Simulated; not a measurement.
Basis sets compared for trans-MnCl2(en)2 (C₄H₁₆Cl₂MnN₄). The state is a sextet with charge 0. Geometry PBE-D4/def2-SVP. The program on 2 threads of AMD EPYC 7R13 on a shared host and a share (18 GiB) of an NVIDIA H100 80GB HBM3; times are rough, and most runs start from earlier orbitals.

```xyz
27

C    -2.570    1.692    0.169
C    -2.936    0.372    0.854
C     2.458   -1.721   -0.692
C     3.044   -0.353   -0.331
Cl    0.487    0.125    2.392
Cl   -0.481   -0.106   -2.393
Mn    0.003    0.009    0.000
N    -1.142    1.980    0.340
N    -2.161   -0.735    0.282
N     1.210   -1.956    0.041
N     2.095    0.716   -0.663
H    -0.890    2.138    1.329
H    -0.858    2.797   -0.215
H    -3.238    2.495    0.561
H    -2.758    1.601   -0.923
H    -2.672    0.434    1.932
H    -4.040    0.227    0.784
H    -2.389   -0.902   -0.711
H    -2.304   -1.603    0.812
H     1.360   -2.014    1.061
H     0.743   -2.811   -0.281
H     3.236   -2.501   -0.513
H     2.209   -1.737   -1.775
H     3.217   -0.308    0.767
H     4.034   -0.244   -0.834
H     1.921    0.783   -1.678
H     2.422    1.625   -0.316
```

Single mean-field runs in def2-TZVP are fitted with def2-universal-jkfit.

Binding counts from free atoms (C triplet, Cl doublet, Mn sextet, N quartet, H doublet) in the same basis, without a counterpoise term.

| level | functions | energy (Eh) | HOMO (eV) | LUMO (eV) | binding per atom (eV) | wall time |
| --- | --- | --- | --- | --- | --- | --- |
| PBE-D4/def2-SVP | 259 | -2450.8809 | -2.77 | -0.66 | 3.91 | 8 s |
| PBE0-D4/def2-SVP | 259 | -2451.0510 | -4.81 | 0.66 | 3.84 | 7 s |

(1) Estimate the rows for PBE-D4/def2-TZVP (with forces), PBE0-D4/def2-TZVP.

Answers

(1) 
```tsv
level	functions	energy (Eh)	HOMO (eV)	LUMO (eV)	binding per atom (eV)	wall time
PBE-D4/def2-TZVP (with forces)	463	-2451.7779	-3.25	-1.33	3.86	11 s
PBE0-D4/def2-TZVP	463	-2451.9286	-5.19	0.37	3.79	8 s
```
